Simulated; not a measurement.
Total energies of C₁₂H₈I₂ (relaxed from a model of dibenziodolium iodide, whose bonding it doesn't keep) from the program at PBE0-D4/def2-SVP, gas phase (1 Eh = 27.2114 eV = 2625.5 kJ/mol). The reference geometry is relaxed at r2SCAN-D4/def2-SVP.

| state | geometry | energy (Eh) |
| --- | --- | --- |
| charge 0 singlet | reference | -1056.67542 |
| charge 1 doublet | reference | -1056.37291 |
| charge -1 doublet | reference | -1056.65654 |
| charge -1 doublet | relaxed at r2SCAN-D4/def2-SVP | -1056.69087 |
| free I atom (doublet) | – | -297.68435 |
| free C atom (triplet) | – | -37.76066 |
| free H atom (doublet) | – | -0.50029 |

In the def2 sets I takes a core potential; there is no spin–orbit coupling.

(1) Work out the vertical ionisation energy to the doublet.

(2) Work out the vertical electron affinity, to the doublet.

(3) Give the fundamental gap IE − EA, the Mulliken electronegativity (IE + EA)/2 and the hardness (IE − EA)/2.

(4) How much does the charge -1 doublet relax, and what is the adiabatic electron affinity?

(5) What is the binding energy per atom against free atoms?

(1) E(charge 1 doublet) − E(charge 0 singlet) = -1056.37291 − (-1056.67542) = 0.30251 Eh = 8.23 eV. For comparison, −ε of the highest occupied level is 6.74 eV at this level, 1.49 eV less.

(2) E(charge 0 singlet) − E(charge -1 doublet) = -1056.67542 − (-1056.65654) = -0.01888 Eh = -0.51 eV; negative, so the extra electron isn't bound. The basis lacks diffuse functions, which makes affinities too small.

(3) From the values in Eh: IE − EA = 0.30251 − (-0.01888) = 0.32139 Eh = 8.75 eV; (IE + EA)/2 = 3.86 eV; (IE − EA)/2 = 4.37 eV. The HOMO–LUMO gap of the same run is 5.95 eV, 2.80 eV smaller than the fundamental gap.

(4) Relaxation: -1056.65654 − (-1056.69087) = 0.03433 Eh = 0.93 eV. Adiabatic electron affinity: 0.01545 Eh = 0.42 eV, without zero-point energy. Bonds change on the way (1 lost, 0 formed), so the relaxed form is another species. 

(5) Atoms: 2 × (-297.68435) + 12 × (-37.76066) + 8 × (-0.50029) = -1052.49894 Eh. Binding: -1052.49894 − (-1056.67542) = 4.17648 Eh = 113.65 eV, or 5.17 eV for each of 22 atoms (no zero-point energy, no counterpoise term).

At PBE0-D4/def2-SVP the highest occupied level of the charge -1 doublet lies above zero (up to 1.89 eV). By energy differences it is unbound by 0.51 eV (vertical, to the charge 0 singlet, at PBE0-D4/def2-SVP) and held by the finite basis.

Cost: 4 timed runs behind this (PBE0-D4/def2-SVP single point; inputs of 22 atoms) took 15 to 76 s of wall time each, on 4 threads of Arm Neoverse V2. Launch command: `dft run in.yaml --threads 4 --pin off --events-out ev --progress --plain --max-ram 6963MiB`. The hosts were shared, so the times are rough. The program was a development build.
